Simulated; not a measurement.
Clusters of 4 atoms, element: B3LYP-D4/6-31G single points on relaxed structures, gas phase. Each cluster is the lowest isomer that a short search found in that spin, judged at the geometry's level, and lower ones may exist. HOMO and LUMO are taken over both spins. Levels of anions in sets without diffuse functions are rough. The structures are stationary points that may keep the symmetry of their start. Remarks come from the PBE and PBE0 runs and from stability tests at other levels; not every state was tested. A HOMO above zero means that the electron is unbound at that level and held by the basis, or that self-interaction error raises the level; the energy of removing that electron tells which. HOMO above LUMO (over both spins in singlets and doublets, within one spin in higher multiplets; at PBE or PBE0), or a gap under 0.15 eV within one spin, warns that the state may not be the lowest or that an electron is smeared out.

| species | atoms | state | geometry | HOMO (eV) | LUMO (eV) | gap (eV) | lowest of the spins relaxed | point group (within 0.1 Å) | remarks |
| --- | --- | --- | --- | --- | --- | --- | --- | --- | --- |
| Si4⁺ | 4 | doublet | r2SCAN-D4/def2-TZVP | -11.66 | -9.69 | 1.97 | – | D2h | – |
| Si4⁻ | 4 | doublet | B3LYP-D4/def2-TZVPD | -0.27 | 1.59 | 1.86 | doublet, of doublet/quartet | D2h | HOMO above zero at PBE or PBE0, HOMO above zero (quartet) |

Task: Estimate the rows for C4⁻ (doublet, PBE-D4/def2-TZVPD geometry).

Result: 
```json
{"species": "C4⁻", "atoms": "4", "state": "doublet", "geometry": "PBE-D4/def2-TZVPD", "HOMO (eV)": "-0.56", "LUMO (eV)": "1.19", "gap (eV)": "1.76", "lowest of the spins relaxed": "–", "point group (within 0.1 Å)": "D∞h", "remarks": "HOMO above zero (quartet), gap within one spin near zero at PBE or PBE0 (quartet)"}
```

The gap (eV) runs from 1.76 (C4⁻) to 1.97 (Si4⁺).

Time and hardware: 10 of the runs behind this (inputs of 4 atoms) needed 0.85 to 17 s of wall time each (median 4.3 s), on 4 threads of Arm Neoverse N1 or Arm Neoverse V1. Among them: B3LYP-D4/6-31G single point (4 runs), 0.85 to 2.3 s each; PBE-D4/def2-TZVPD relaxation, 4.4 s; r2SCAN-D4/def2-TZVP relaxation, 14 s; B3LYP-D4/def2-TZVPD relaxation, 17 s. Launch command: `dft run in.yaml --threads 4 --pin off --events-out ev --progress --plain --max-ram 3916MiB`. Each time covers all that its run computed. The hosts were shared, so the times are rough. The program was a development build.
